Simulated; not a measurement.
A made-up structure of C2H5BO, closed shell:

```xyz
9
angstrom
C 0.3694 1.0607 -0.4876
B -0.5942 -0.0519 -0.0020
C -0.0614 -1.3808 0.6503
O 0.2283 -2.2809 -0.1113
H 1.3999 0.7367 -0.6420
H -0.1766 -0.8437 -0.7239
H 0.0080 1.5994 -1.3656
H -1.7828 0.0522 -0.1214
H 0.0458 -1.5373 1.7510
```

It is relaxed with PBE-D4/def2-SVP and then PBE0-D4/def2-TZVP. Atoms count as bonded within 1.22 times the sum of their covalent radii (H–H: 0.88 Å). The end point is not checked to be a true minimum.

(1) Does its bonding change? (A judgement: the text doesn't fix the answer.)

Results:

(1) By the calculation: Yes. Formed: C1–H6; broken: B2–H6.

Where it ends: The first stage lowers the energy by 3.52 eV in 43 steps. It ends as C₂H₅BO ([CH3][BH][CH][O]):
```xyz
9
angstrom
C 0.3102 0.5500 -0.9220
B -0.6551 -0.3653 -0.1264
C -0.1306 -1.3706 0.9643
O 0.2193 -2.4637 0.5684
H 1.3531 0.2291 -0.9134
H -0.0158 0.7446 -1.9454
H 0.2727 1.5247 -0.4078
H -1.8374 -0.3543 -0.3261
H -0.0802 -1.1401 2.0558
```

Labels in which every atom is bracketed show which atoms are joined, not bond orders.

For scale, one of the runs: PBE0-D4/def2-TZVP relaxation, 154 basis functions, launched by `dft run in.yaml --threads 2 --pin off --events-out ev --progress --plain --max-ram 4352MiB`. Hardware: 2 CPU threads of an Arm Neoverse V2, shared host. Wall time about 58 s.
